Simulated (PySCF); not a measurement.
Computational details: geometry from GFN2-xTB, shielding tensors at PBE0/pcSseg-1 (GIAO), in PySCF 2.14.0 with density-fitted response routines (fast rotation and ring inversion assumed for equivalent nuclei, non-relativistic Hamiltonian, a single conformation, no solvent).

Referencing at the same level of theory: $^{1}$H (σ = 31.72 ppm), $^{13}$C (σ = 186.93 ppm) vs TMS. Shifts are as computed. Against solution values, carbons near 30 ppm lie about +3 ppm off and those near 130 ppm about +5 ppm (rms about the fit 2.1 ppm; single classes can miss by 10 ppm). Of 1328 compounds with measured shifts, 309 miss one by over three times the rms of a fit or turn the order of signals round; such compounds aren't used in these exercises. Signals without a measured value on file couldn't be tested in this way; 1H shifts scatter by 0.2 ppm about their fit, and single ones miss by 0.5 ppm.

(1) Order these molecules by the shift of their most shielded carbon, lowest δ first.
A. C=C(C)[SiH3]
B. C[SiH]1CC1
C. C/C=C\C(F)F

(2) Order these molecules by the shift of their most deshielded carbon, lowest δ first.
A. CCc1cc(C)nnn1
B. C=C(C)[SiH3]
C. C[SiH]1CC1
D. CCc1ncc(C)nn1

(3) How many $^{13}$C and $^{1}$H signals does each give (equivalence by symmetry and fast rotation, but not about amide C–N or C=N bonds)? `C[SiH]1CC1`, `C/C=C\C(F)F`, `C=C(C)[SiH3]`, `CCc1cc(C)nnn1`, `C=Cn1c(C)nnc1C`, `CCc1ncc(C)nn1`

Answers

(1) B (-7.8 ppm, methyl carbon bonded to Si), C (18.3 ppm, allylic methyl carbon), A (28.3 ppm, allylic methyl carbon).

(2) C (-4.7 ppm, three-membered-ring carbon), B (148.6 ppm, fully substituted alkene carbon), A (167.6 ppm, substituted aromatic carbon next to a ring nitrogen), D (176.0 ppm, substituted aromatic carbon next to a ring nitrogen).

(3) C[SiH]1CC1: 2 C, 4 H; C/C=C\C(F)F: 4 C, 4 H; C=C(C)[SiH3]: 3 C, 4 H; CCc1cc(C)nnn1: 6 C, 4 H; C=Cn1c(C)nnc1C: 4 C, 4 H; CCc1ncc(C)nn1: 6 C, 4 H.

Run times: 6 timed runs behind this (PBE0/pcSseg-1 NMR shielding; inputs of 12 to 18 atoms) needed 6.1 to 83 s of wall time each (median 18 s), on one thread of Arm Neoverse V2 or Intel Xeon 6975P-C (where recorded). Some hosts were shared, so the times are rough.
